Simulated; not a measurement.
Excited configurations of U: one electron is placed in a higher orbital outside [Rn] 5f3 7s2. The ground configuration is [Rn] 5f3 6d1 7s2. Method: scalar-relativistic Kohn-Sham, r2SCAN, spin-polarised, spherical densities, finite nucleus; open shells are filled with parallel spins first (spin-orbit coupling, left out, can overturn this in heavy ions); meta-GGA in the generalised Kohn-Sham scheme; Fermi nuclear charge, rms radius 5.8571 fm; computed with a radial shooting solver on a logarithmic mesh with Libxc functionals. Excitation = E - E(ground); binding = E(ion) - E, where the ion is the core of charge +1; n* = 1/sqrt(2 binding) in atomic units, and the quantum defect is n - n*.

outer orbital  excitation (eV)  binding (eV)     n*  quantum defect  eigenvalue (eV)  <r> (bohr)
7p                       1.758         3.971  1.851           5.149           -2.262       5.382
7d                       4.272         1.457  3.056           3.944           -0.699       11.35
7f                       5.115         0.614  4.708           2.292           -0.350       29.20

The Delta-SCF ionisation energy is 5.729 eV (NIST Atomic Spectra Database: 6.194 eV, measured). Self-interaction in the functional shifts the binding energies and quantum defects, so they are the method's values and not measured ones. Open shells are spherical and high-spin; term and fine-structure splittings are not resolved. Spin-orbit splitting is averaged out at the scalar-relativistic level.

Run times: 5 timed runs behind this took 0.38 to 0.49 s of wall time each (median 0.39 s), on one thread of Arm Neoverse N1. The hosts were shared, so the times are rough.
